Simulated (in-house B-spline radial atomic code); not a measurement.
Orbital energies and mean radii along the 110-electron series, configuration 1s2 2s2 2p6 3s2 3p6 3d10 4s2 4p6 4d10 4f14 5s2 5p6 5d10 5f14 6s2 6p6 6d3/2(4) 6d5/2(5) 7s1. The effective charge is n√(-2ε), a non-relativistic measure. Computed with a B-spline radial code for spherical atoms: Dirac-Hartree-Fock, jj configuration that fills j = l - 1/2 first, finite nuclei.

For ions that NIST doesn't list, the configuration is carried over from the isoelectronic series.

```
 ion    Z  energy of 6p1/2 (Eh)  mean radius of 6p1/2 (bohr)  energy of 7s1/2 (Eh)  mean radius of 7s1/2 (bohr)  effective charge of 6p1/2
  Ds  110               -3.5302                       1.0662               -0.3967                       2.7198                     15.943
 Rg+  111               -4.1866                       1.0354              -0.74612                       2.4537                     17.362
Cn2+  112                     ?                            ?                     ?                            ?                          ?
Fl4+  114                     ?                            ?                     ?                            ?                          ?
Mc5+  115               -7.5534                      0.92223                -2.626                       1.8679                      23.32
Lv6+  116               -8.5476                      0.89681               -3.1976                        1.775                     24.808
Ts7+  117               -9.5982                      0.87249               -3.8069                       1.6934                     26.288
Og8+  118               -10.705                      0.84921                -4.453                       1.6206                     27.762
```

(1) Fill in the row of Cn2+.

(2) Fill in the row of Fl4+.

(3) How does the screening of 6p1/2 change?

Answers

(1) energy of 6p1/2 (Eh): -4.928; mean radius of 6p1/2 (bohr): 1.0054; energy of 7s1/2 (Eh): -1.1498; mean radius of 7s1/2 (bohr): 2.257; effective charge of 6p1/2: 18.836.

(2) energy of 6p1/2 (Eh): -6.6168; mean radius of 6p1/2 (bohr): 0.94879; energy of 7s1/2 (Eh): -2.0929; mean radius of 7s1/2 (bohr): 1.9753; effective charge of 6p1/2: 21.827.

(3) Z less the effective charge goes from 94.06 at Z = 110 to 90.24 at Z = 118.

Run times: 8 timed runs behind this needed 1.2 to 3.3 s of wall time each (median 1.8 s), on one thread (processor not recorded).
